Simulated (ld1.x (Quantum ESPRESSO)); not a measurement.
**What one change does to a pseudopotential (Am (Z = 95), TM)**

americium (Am), norm-conserving Troullier–Martins (Kleinman–Bylander form), made with ld1.x (Quantum ESPRESSO) 7.5 (revPBE, fully relativistic). Core [Rn], reference 5f7 6d0 7s1.75 7p0.25. Waves: 7p (bound): rc 3.40 bohr; 6d (bound, empty): rc 4.20 bohr; 5f (bound): rc 1.35 bohr; 7s (bound): rc 2.60 bohr. Local part: the s channel. Core correction: none.

Open shells are filled in proportion to 2j + 1 (rel_dist='average').

Change: wave 5f (bound): rc 1.35 bohr becomes 5f (bound): rc 2.04 bohr.

Cutoffs: the cutoffs (Ry, on a coarse ladder) from which the occupation-weighted sum of valence levels, in a spherical-Bessel basis at the reference potential, stays within 10 and 1 mRy of its value at 400 Ry; they do not see the model core or the augmentation charge, which bear on the density cutoff. Errors are all-electron minus pseudo energies relative to the spin-unpolarised reference configuration.

Question: Predict the effect on cutoff, ghosts and configuration errors.

Answer: The potential gets softer (140 Ry and 160 Ry → 80 Ry and 120 Ry); both files keep a bound ghost (p); of the 7 tests that both files solve, the error grows in 0 and shrinks in 2 by more than 15 % and 0.3 meV (median size 23.4 → 23.8 meV). A larger radius leaves more room for a smooth pseudo-wave, so fewer plane waves are needed.

| quantity | base | changed |
| --- | --- | --- |
| cutoff, loose | 140 Ry | 80 Ry |
| cutoff, tight | 160 Ry | 120 Ry |
| loose cutoff by channel (10 mRy a level) | p 8 Ry, f 110 Ry, s 8 Ry | p 8 Ry, f 70 Ry, s 8 Ry |
| bound ghosts | p3/2 | p3/2 |
| error for 5f7 6d0 7s2 7p0, meV [ΔE -0.72 eV] | +1.2 | +1.2 |
| error for 5f7 6d0 7s1 7p0, meV [ΔE 5.60 eV] | +23 | +24 |
| error for 5f7 6d0 7s0 7p0, meV [ΔE 17.35 eV] | +286 | +287 |
| error for 5f7 6d0 7s1.5 7p0, meV [ΔE 1.80 eV] | +2.0 | +2.1 |
| error for 5f6 6d1 7s2 7p0, meV [ΔE 1.75 eV] | -382 | -285 |
| error for 5f6 6d1 7s1 7p0, meV [ΔE 8.71 eV] | -420 | -324 |
| error for 5f7 6d1 7s1 7p0, meV [ΔE 1.97 eV] | +22 | +22 |
| s: phases at 4.55 bohr within 0.05 rad from the reference energy up to (Ry; the scan ends near 5) | 0.4 | 0.4 |
| p1/2: phases at 4.55 bohr within 0.05 rad from the reference energy up to (Ry; the scan ends near 5) | 1.3 | 1.3 |
| p3/2: phases at 4.55 bohr within 0.05 rad from the reference energy up to (Ry; the scan ends near 5) | 0.9 | 0.9 |
| d3/2: phases at 4.55 bohr within 0.05 rad from the reference energy up to (Ry; the scan ends near 5) | 0.6 | 0.6 |
| d5/2: phases at 4.55 bohr within 0.05 rad from the reference energy up to (Ry; the scan ends near 5) | 0.7 | 0.7 |
| f5/2: phases at 4.55 bohr within 0.05 rad from the reference energy up to (Ry; the scan ends near 5) | 0.4 | 0.4 |
| f7/2: phases at 4.55 bohr within 0.05 rad from the reference energy up to (Ry; the scan ends near 5) | n/a | n/a |

 A true bound ghost makes a file unfit for plane-wave use even where its test errors are small: the radial tests pick states by their node count and pass the ghost by.

The phases are scanned on a grid, which can step over a narrow ghost, so a range of agreement may be shorter than given.

Two timed runs behind this took 3.2 s of wall time each, on one thread (processor not recorded).
